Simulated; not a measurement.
The numbers below are computed, except where a source is named.
Problem. Coulomb parameter of the 5d shell of the tantalum ion Ta2+ in the model configuration [Xe] 4f14 5d2 6p1, as a second difference U = [E(n + 0.5) + E(n - 0.5) - 2 E(n)] / (0.5)^2 with all orbitals relaxed. "Bare": the charge of the atom changes with n. "Screened": the 6p shell takes up the change at fixed total charge, which measures U(5d,5d) + U(6p,6p) - 2 U(5d,6p). Level of theory: scalar-relativistic Kohn-Sham, PBE, spin-unpolarised, spherical densities, finite nucleus; Fermi nuclear charge, rms radius 5.3507 fm (a radial shooting solver on a logarithmic mesh with Libxc functionals). Estimate both.

Solution. U(bare) = 10.481 eV, U(screened by 6p) = 1.588 eV, against the Slater integral F0(5d,5d) = 12.981 eV with frozen orbitals.

Time and hardware: 5 timed runs behind this took 0.12 to 0.13 s of wall time each (median 0.13 s), on one thread (processor not recorded).
